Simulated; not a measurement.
Reactions of C₄H₈BN (`C=C=NB(C)C`).

Calculated with an electronic-structure code (gas phase, PBE0-D4/def2-TZVP geometries, no zero-point term in ΔE). CBS: MP2 limit from def2 TZ/QZ plus the TZ coupled-cluster correction, frozen cores. This one scheme is used for every species. DFT in def2-TZVPP. B3LYP here is the variant with VWN-RPA as its local correlation; programs differ in this. One conformer a species, not always the lowest. Close contacts that the SMILES don't draw, and that count in the energies: S···B 2.35 Å in `CB(C)CS`.

```
                                                           reaction  B2PLYP (kJ/mol)  B3LYP-D4 (kJ/mol)
                      `C=C=NB(C)C` + `CC=O` → `CB(C)C=O` + `C=C=NC`              176                176
                    `C=C=NB(C)C` + `C#CCS` → `CB(C)CS` + `C#CN=C=C`              140                135
`C=C=NB(C)C` + `[SiH3]C[SiH2]Cl` → `CB(C)C[SiH3]` + `C=C=N[SiH2]Cl`               42                 41
                        `C=C=NB(C)C` + `BCB` → `BB(C)C` + `BCN=C=C`              220                217
                        `C=C=NB(C)C` + `C=O` → `CB(C)C=O` + `C=C=N`              120                120
                      `C=C=NB(C)C` + SiH₄ → `CB(C)[SiH3]` + `C=C=N`              149                146
                `C=C=NB(C)C` + `C[SiH3]` → `C[SiH2]B(C)C` + `C=C=N`              152                149
`C=C=NB(C)C` + `[AlH2][SiH2]Cl` → `CB(C)[SiH2]Cl` + `C=C=[N][AlH2]`                8                  9
```

Give the CCSD(T)/CBS values in the same order. (An estimate is asked.)

The calculation gave: 172, 137, 37, 217, 115, 138, 141, 8 kJ/mol.

Largest T1 diagnostic: 0.015, for `C#CN=C=C`.

Wall-clock times of runs on species here (4 to 16 atoms): PBE0-D4/def2-TZVPP single point (22 runs), 0.35 to 8 s each; PBE0-D4/def2-TZVP vibrational analysis (17 runs), 4 s to 4.9 min each. They ran on 2 to 4 threads of various AMD EPYC, Arm Neoverse and Intel Xeon processors (where recorded). Some hosts were shared with other jobs. The program was a development build.
